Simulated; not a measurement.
Mulliken charges of CH6FNSi, SMILES `CN[SiH2]F` from PBE/def2-TZVPP (PBE0-D4/def2-TZVP geometry).

```csv
atom,x (Å),y (Å),z (Å),charge (e)
C1,-0.850,0.857,-0.709,-0.184
N2,-0.509,-0.078,0.343,-0.262
Si3,1.026,-0.740,0.611,0.500
F4,1.445,-1.904,-0.413,-0.291
H5,-1.310,0.374,-1.578,0.103
H6,-1.532,1.630,-0.344,0.094
H7,0.056,1.361,-1.055,0.086
H8,-1.307,-0.518,0.772,0.137
H9,1.029,-1.356,1.957,-0.089
H10,2.037,0.325,0.420,-0.094
```

Q: By hand: the dipole of these point charges (1 e Å = 4.8032 D).

A: Σ q r = (-0.354, 0.375, 0.073) e Å, of length 0.521 e Å = 2.50 D.

Q: How does the dipole of the full density compare? (Estimate.)

A: the program gave: (-0.361, 0.248, 0.059) e Å, 2.12 D; the point charges give 1.18 times that, at 12° from its direction.

Point charges leave out the atoms' own dipoles, such as those of lone pairs, and Mulliken's split depends on the basis, so the two needn't agree.

Wall times of runs on this molecule (10 atoms): PBE0-D4/def2-TZVPP single point, 3.2 s; PBE0-D4/def2-TZVP relaxation, 42 s; PBE0-D4/def2-TZVP vibrational analysis, 3.2 min. They ran on 2 threads of AMD EPYC 7R13. The hosts were shared with other jobs. The program was a development build.
